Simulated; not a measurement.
Species: the calcium ion Ca5+. Configuration: [He] 2s2 2p5.75 3s2 3p3 4s0.25 (fractional occupations, a model configuration).

Method: non-relativistic Kohn-Sham, r2SCAN, spin-polarised, spherical densities, point nucleus; open shells are filled with parallel spins first; meta-GGA in the generalised Kohn-Sham scheme; computed with a radial shooting solver on a logarithmic mesh with Libxc functionals.

Energy parts (hartree):
part                       energy
total                  -665.96296
kinetic                 665.44404
electron-nucleus      -1529.99132
Hartree                 231.94192
exchange-correlation    -33.35760

Orbitals (lengths in bohr, moments of r in powers of bohr; <r^-3> diverges for s and p1/2):
1s up: occ. 1; eigenvalue (hartree) -148.7395; <r^2> 0.008042
1s down: occ. 1; eigenvalue (hartree) -148.6453; <r^2> 0.008032
2s up: occ. 1; eigenvalue (hartree) -18.71945; <r^2> 0.1557
2s down: occ. 1; eigenvalue (hartree) -18.63719; <r^2> 0.1555
2p up: occ. 3; eigenvalue (hartree) -15.90250; <r^2> 0.1299; <r^-3> 187.6
2p down: occ. 2.75; eigenvalue (hartree) -15.77380; <r^2> 0.1301; <r^-3> 186.4
3s up: occ. 1; eigenvalue (hartree) -4.55441; <r^2> 1.274
3s down: occ. 1; eigenvalue (hartree) -4.25221; <r^2> 1.312
3p up: occ. 3; eigenvalue (hartree) -3.77420; <r^2> 1.390; <r^-3> 25.88
3p down: occ. 0; eigenvalue (hartree) -3.48357; <r^2> 1.434; <r^-3> 25.20
3d up: occ. 0; eigenvalue (hartree) -2.58475; <r^2> 1.572; <r^-3> 2.528
3d down: occ. 0; eigenvalue (hartree) -2.32607; <r^2> 1.583; <r^-3> 2.571
4s up: occ. 0.25; eigenvalue (hartree) -1.70585; <r^2> 6.463
4p up: occ. 0; eigenvalue (hartree) -1.47185; <r^2> 7.393; <r^-3> 6.100
4f up: occ. 0; eigenvalue (hartree) -0.89426; <r^2> 8.634; <r^-3> 0.1160

The highest occupied level is 4s up at -46.419 eV. The configuration is held as typed, so some empty levels lie below it. Virial ratio -V/T = 2.00078. The spin density at the nucleus is 2.329 e/bohr^3 (1s -1.989, 2s 1.367, 3s 1.069, 4s 1.883), a Fermi contact field of 122 T. The electron density at the nucleus is 5340 e/bohr^3.

The run behind this needed 0.15 s (wall time) on one thread (processor not recorded).
